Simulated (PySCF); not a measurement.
Telling isomers of C₉H₁₃P apart by NMR

- NMR shieldings at PBE0/pcSseg-1/GIAO
- geometry: GFN2-xTB
- code: PySCF
- non-relativistic, in vacuum, a single conformation, one averaged value for each set of equivalent atoms

δ = σ(ref) − σ, references computed at the same level: TMS for 1H and 13C. Splittings of carbon signals by F and P are missing where no couplings were computed. Where no couplings were computed, multiplicities follow the n + 1 count of equivalent neighbours, and m marks all less simple cases (inequivalent or close neighbours, rings, F or P nearby). Shifts are as computed. Against solution values, carbons near 30 ppm lie about +3 ppm off and those near 130 ppm about +5 ppm. Of 1211 compounds with measured shifts, 218 miss one by over three times the rms of a fit or turn the order of signals round; such compounds aren't used in these exercises.

(1) Tabulate the signals of `C=C[C@H]1C=C[P@](=C)(C)C=C1`, `C#CCP(CC#C)C(C)C`, `CCc1ccc(C)pc1C`, `Cc1cp(C2CC2)cc1C` and their relative energies.

(2) What is the quickest way to tell C#CCP(CC#C)C(C)C from Cc1cp(C2CC2)cc1C?

(3) What is the quickest way to tell CCc1ccc(C)pc1C from Cc1cp(C2CC2)cc1C?

(4) What is the quickest way to tell C=C[C@H]1C=C[P@](=C)(C)C=C1 from CCc1ccc(C)pc1C?

## Answers

(1) 
```json
{"SMILES": "C=C[C@H]1C=C[P@](=C)(C)C=C1", "carbon types": "6×CH 2×CH2 1×CH3", "δC": "152.9, 147.6, 136.1, 121.5, 51.5, 18.9, 3.7", "δH": "6.88 (m, 2H), 6.18 (m, 2H), 5.56 (m, 1H), 5.31 (m, 1H), 5.25 (m, 1H), 3.37 (m, 1H), 1.50 (m, 3H), 0.01 (m, 2H)", "E rel. (kcal/mol)": "76.3"}
{"SMILES": "C#CCP(CC#C)C(C)C", "carbon types": "2×C 3×CH 2×CH2 2×CH3", "δC": "84.2, 77.0, 32.1, 20.5, 15.8", "δH": "2.71 (m, 4H), 1.93 (m, 1H), 1.52 (t, 2H), 1.06 (m, 6H)", "E rel. (kcal/mol)": "90.0"}
{"SMILES": "CCc1ccc(C)pc1C", "carbon types": "3×C 2×CH 1×CH2 3×CH3", "δC": "178.8, 175.0, 150.8, 138.7, 137.4, 32.7, 26.5, 25.2, 19.3", "δH": "7.93 (m, 1H), 7.55 (m, 1H), 2.81 (m, 3H), 2.79 (m, 3H), 2.79 (q, 2H), 1.22 (t, 3H)", "E rel. (kcal/mol)": "0.0"}
{"SMILES": "Cc1cp(C2CC2)cc1C", "carbon types": "2×C 3×CH 2×CH2 2×CH3", "δC": "155.2, 142.0, 20.4, 12.2, 5.4", "δH": "6.70 (m, 2H), 2.23 (s, 6H), 0.69 (m, 2H), 0.49 (m, 2H), 0.16 (m, 1H)", "E rel. (kcal/mol)": "30.1"}
```

Energies are electronic energies at PBE0/pcSseg-1 on these geometries, without zero-point or thermal terms, each for the one conformer computed, which needn't be the lowest.

(2) Both give the same number of carbon signals, with the same numbers of each carbon type, so the positions decide. The first has an alkyne carbon (C) at 84.2 ppm, the second a unsaturated ring carbon (C) at 155.2 ppm. In the proton spectra the most deshielded non-exchanging signals are 2.71 (m, 4H) and 6.70 (m, 2H).

(3) Count the carbon signals: 9 against 5. The first has an sp3 CH2 on an aromatic ring at 32.7 ppm, the second a three-membered-ring carbon (CH) at 12.2 ppm. Their most deshielded carbons lie at 178.8 and 155.2 ppm. In the proton spectra the most deshielded non-exchanging signals are 7.93 (m, 1H) and 6.70 (m, 2H).

(4) Count the carbon signals: 7 against 9. The first has a terminal =CH2 carbon at 121.5 ppm, the second a substituted aromatic carbon (C) at 178.8 ppm. Their most deshielded carbons lie at 152.9 and 178.8 ppm. In the proton spectra the most deshielded non-exchanging signals are 6.88 (m, 2H) and 7.93 (m, 1H).

Time and hardware: 4 timed runs behind this (PBE0/pcSseg-1 NMR shielding; inputs of 23 atoms) needed 62 s to 3.5 min of wall time each, on one thread of Arm Neoverse N1 or Arm Neoverse V1 (where recorded). Some hosts were shared with other jobs, which can slow a run.
